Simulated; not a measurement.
Two structures of C₂H₇AlF₂, singlet, reached by relaxing down either side of one saddle point (PBE0-D4/def2-TZVP). Energies are electronic, without zero-point energy. Program: an electronic-structure code. Basis: def2-TZVPP and def2-QZVPP. Cores are frozen in the correlated methods. Extrapolation: Hartree–Fock as exp(−7.88 √X), correlation as X^−2.97. First:

Al1  (-0.942, -0.815, 0.013)
F2  (-0.676, -1.908, -1.194)
C3  (0.121, -0.811, 1.622)
F4  (-2.347, 0.044, -0.096)
H5  (0.657, 0.146, -1.577)
C6  (0.569, 1.180, -1.228)
H7  (0.098, 0.163, 2.116)
H8  (1.161, -1.073, 1.416)
H9  (-0.264, -1.546, 2.336)
H10  (-0.434, 1.420, -0.858)
H11  (0.746, 1.820, -2.092)
H12  (1.310, 1.379, -0.457)
(Å)

Second:

```xyz
12
angstrom
Al -0.3219 -0.0540 -0.0818
F 0.1621 -1.5959 -1.4002
C 0.1224 -0.7460 1.6771
F -1.8367 -0.5788 -0.7082
H -0.7905 -1.5994 -1.5043
C 0.3944 1.5508 -0.9076
H -0.2939 -0.1108 2.4659
H 1.2046 -0.7769 1.8356
H -0.2673 -1.7550 1.8359
H 0.0085 2.4504 -0.4170
H 0.1331 1.6234 -1.9666
H 1.4850 1.5920 -0.8288
```

(1) Which bonds change from the first to the second?

(2) Give the saddle point's structure and its height above each. (Judge from chemistry; the value comes from the calculation.)

T1 diagnostic: at most 0.012.

Results:

(1) CH₃AlF₂ ([CH3][Al]([F])[F]) + CH₄ → C₂H₆AlF ([CH3][Al]([CH3])[F]) + HF (still joined by a long Al–F bond); bonds formed: Al1–C6, F2–H5; bonds broken: H5–C6; bonds weakened to dative contacts: Al1–F2.

(2) The calculation gives: 1.958 eV above the first and 0.338 eV above the second (CCSD(T) at an estimated basis limit (MP2 extrapolated from triple and quadruple zeta, plus CCSD(T) − MP2 in triple zeta)).
```
12
angstrom
Al -0.6493 -0.1992 0.0759
F -0.1732 -1.3476 -1.4200
C 0.1528 -0.8284 1.7205
F -2.2942 -0.0261 -0.0312
H 0.1709 -0.3944 -1.6250
C 0.3350 1.1531 -1.0980
H 0.0274 -0.1010 2.5282
H 1.2249 -1.0135 1.6092
H -0.3131 -1.7597 2.0557
H -0.3843 1.9767 -1.1479
H 0.6928 1.0610 -2.1365
H 1.2101 1.4791 -0.5306
```

Labels in which every atom is bracketed show which atoms are joined, not bond orders.

For scale, one of the runs: CCSD(T)/def2-TZVPP, 264 basis functions, launched by `dft run in.yaml --threads 8 --pin off --events-out ev --progress --plain --max-ram 19148MiB`. Hardware: 8 CPU threads of an Intel Xeon Platinum 8559C, shared host. Wall time 33 s; peak host memory 6.7 GiB.
